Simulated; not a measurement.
Results of a calculation; reference values are marked as such.
All-electron atom: the nobelium ion No77+ in [Ar] 3d7 (the NIST ground configuration). Level of theory: Dirac Kohn-Sham, PBE, spin-unpolarised, spherical densities, point nucleus; open shells are shared between the two j in proportion to 2j + 1 (a radial shooting solver on a logarithmic mesh with Libxc functionals).

Normalised radial functions P(r) = r R(r) (large component), r in bohr:

r	3s1/2	3p1/2
0.00117	0.8681	0.2199
0.001452	0.9631	0.2626
0.001802	1.0574	0.3151
0.002218	1.1421	0.3773
0.002753	1.2158	0.4567
0.003417	1.2639	0.5547
0.00424	1.2718	0.6750
0.005263	1.2215	0.8208
0.006531	1.0925	0.9943
0.008106	0.8644	1.1944
0.01006	0.5216	1.4139
0.01249	0.0619	1.6357
0.0155	-0.4929	1.8281
0.01923	-1.0831	1.9403
0.02387	-1.6018	1.9018
0.02939	-1.8922	1.6464
0.03648	-1.8128	1.0864
0.04527	-1.2216	0.2071
0.05618	-0.1253	-0.9108
0.06973	1.2593	-2.0552
0.08654	2.5154	-2.9142
0.1074	3.1819	-3.1976
0.1333	3.0209	-2.8133
0.1654	2.2048	-1.9680
0.2053	1.2143	-1.0616
0.2548	0.4839	-0.4211
0.3163	0.1310	-0.1150
0.3925	0.0221	-0.0199

3s1/2: eigenvalue -13079.1 eV, 2 radial nodes at r = 0.0128, 0.0574 bohr, <r> = 0.121 bohr, 90 % of the charge inside 0.179 bohr. 3p1/2: eigenvalue -12693.4 eV, 1 radial node at r = 0.0472 bohr, <r> = 0.113 bohr, 90 % of the charge inside 0.171 bohr.

Time and hardware: the run behind this needed 0.08 s of wall time on one thread (processor not recorded).
